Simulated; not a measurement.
The gradient vanishes at this geometry of CH4Cl2Si (drawn as C[SiH](Cl)Cl) (point group Cs).

```xyz
8

C     -1.0297    -0.1230    -0.0779
Si     0.7899     0.2116     0.1146
Cl     1.6514    -1.2419     1.3038
Cl     1.7082     0.1962    -1.7362
H     -1.4904     0.6509    -0.7088
H     -1.1956    -1.1029    -0.5462
H     -1.5204    -0.1158     0.9062
H      1.0867     1.5272     0.7418
```
Charge 0, spin multiplicity 1.

### Question
A frequency calculation with PBE/def2-TZVP, restricted as run follows. What does it show?

### Answer
Minimum. Vibrational wavenumbers (cm⁻¹): 155, 169, 182, 238, 479, 546 (the lowest ones).
